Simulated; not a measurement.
Results of a calculation; reference values are marked as such.
Tm, configuration [Kr] 4d10 4f13 5s2 5p5 6s2 6p1 (not the ground configuration).

Level of theory: Dirac Kohn-Sham, BLYP, spin-unpolarised, spherical densities, point nucleus; open shells fill j = l - 1/2 first (a radial shooting solver on a logarithmic mesh with Libxc functionals).

Energy parts (eV):
total: -369587.96
kinetic: 409357.88
electron-nucleus: -915828.71
Hartree: 144706.79
exchange-correlation: -7823.92

Orbitals (lengths in bohr, moments of r in powers of bohr; r(max) is where P^2 peaks):
orbital	occ.	eigenvalue (eV)	r(max)
1s1/2	2	-59232.03	0.01261
2s1/2	2	-9992.230	0.07206
2p1/2	2	-9524.159	0.05402
2p3/2	4	-8543.527	0.06034
3s1/2	2	-2249.535	0.2035
3p1/2	2	-2043.691	0.1911
3p3/2	4	-1836.633	0.2043
3d3/2	4	-1485.635	0.1611
3d5/2	6	-1440.379	0.1647
4s1/2	2	-447.4692	0.4647
4p1/2	2	-364.7433	0.4665
4p3/2	4	-318.0173	0.4946
4d3/2	4	-182.0014	0.4963
4d5/2	6	-173.5099	0.5054
5s1/2	2	-59.0144	1.089
5p1/2	2	-36.4119	1.186
5p3/2	3	-30.4574	1.272
4f5/2	6	-9.4190	0.4933
4f7/2	7	-8.2111	0.4988
6s1/2	2	-5.5339	3.021
6p1/2	1	-2.1642	3.871
6p3/2	0	-1.7722	4.208

The highest occupied level is 6p1/2 at -2.164 eV. The density falls to 0.001 e/bohr^3 at r = 5.35 bohr. Summed over all electrons, <r^2> = 87.93 bohr^2, which gives a Langevin (diamagnetic) susceptibility term of -69.6 x 10^-6 cm^3/mol.

Cost: the run behind this took 0.23 s of wall time on one thread (processor not recorded).
